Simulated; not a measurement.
Cf I, 98 electrons, occupied as [Rn] 5f10 7s2. Calculated with a radial shooting solver on a logarithmic mesh with Libxc functionals: scalar-relativistic Kohn-Sham, PBE, spin-polarised, spherical densities, point nucleus; open shells are filled with parallel spins first (spin-orbit coupling, left out, can overturn this in heavy ions); hard spherical wall at 15 bohr.

Unscreened Slater integrals over Kohn-Sham orbitals (hartree). They are taken over the spin-up orbitals. Empty in this configuration: 6d.

integral      value
F0(7s,7s)   0.23180
F0(7s,5f)   0.29672
G3(7s,5f)  0.015271
F0(7s,6p)   0.28910
G1(7s,6p)  0.026871
F0(7s,6d)   0.23651
G2(7s,6d)   0.10256
F0(5f,5f)   0.77605
F2(5f,5f)   0.37872
F4(5f,5f)   0.24544
F6(5f,5f)   0.17960
F0(5f,6p)   0.61581
F2(5f,6p)   0.26885
G2(5f,6p)   0.17889
G4(5f,6p)   0.13069
F0(5f,6d)   0.33463
F2(5f,6d)  0.083911
F4(5f,6d)  0.041055
G1(5f,6d)  0.047167
G3(5f,6d)  0.033236
G5(5f,6d)  0.024451
F0(6p,6p)   0.54609
F2(6p,6p)   0.29690
F0(6p,6d)   0.32355
F2(6p,6d)   0.12263
G1(6p,6d)   0.11964
G3(6p,6d)  0.073382
F0(6d,6d)   0.24674
F2(6d,6d)   0.11653
F4(6d,6d)  0.073393

Derived for the open shells (J is the average intra-shell exchange parameter used in DFT+U). 5f: F4/F2 = 0.648, F6/F2 = 0.474, J = (286 F2 + 195 F4 + 250 F6)/6435 = 0.03125 hartree.

Timing: the calculation behind this took 0.45 s on one thread (processor not recorded).
